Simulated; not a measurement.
Values are calculated unless marked as measured or tabulated.
All-electron atom: Cf75+ in [Ar] 3d5.

Code: a radial shooting solver on a logarithmic mesh with Libxc functionals. Model: scalar-relativistic Kohn-Sham, PBEsol, spin-polarised, spherical densities, finite nucleus; open shells are filled with parallel spins first (spin-orbit coupling, left out, can overturn this in heavy ions); Fermi nuclear charge, rms radius 5.84 fm (estimated from 0.836 A^(1/3) + 0.57 fm).

Energy parts (eV):
part                       energy
total                  -723113.70
kinetic                 904772.54
electron-nucleus      -1700498.38
Hartree                  80663.01
exchange-correlation     -8050.87

Orbitals (lengths in bohr, moments of r in powers of bohr; r(max) is where P^2 peaks):
orbital  occ.  eigenvalue (eV)    r(max)
1s up       1        -141465.9  0.007214
1s down     1        -141465.3  0.007214
2s up       1        -31855.75   0.04363
2s down     1        -31823.81   0.04360
2p up       3        -26968.55   0.03796
2p down     3        -26940.10   0.03793
3s up       1        -12052.09    0.1215
3s down     1        -12010.06    0.1216
3p up       3        -10675.77    0.1248
3p down     3        -10635.63    0.1249
3d up       5        -9723.860    0.1010
3d down     0        -9673.612    0.1012
4s up       0        -6184.294    0.2495
4s down     0        -6168.811    0.2499
4p up       0        -5647.777    0.2616
4p down     0        -5633.306    0.2621

The highest occupied level is 3d up at -9723.9 eV. The density falls to 0.001 e/bohr^3 at r = 0.45 bohr. Spin moment in Bohr magnetons: 5. Summed over all electrons, <r^2> = 0.2698 bohr^2, which gives a Langevin (diamagnetic) susceptibility term of -0.214 x 10^-6 cm^3/mol.

Run time: the calculation behind this took 0.13 s on one thread (processor not recorded).
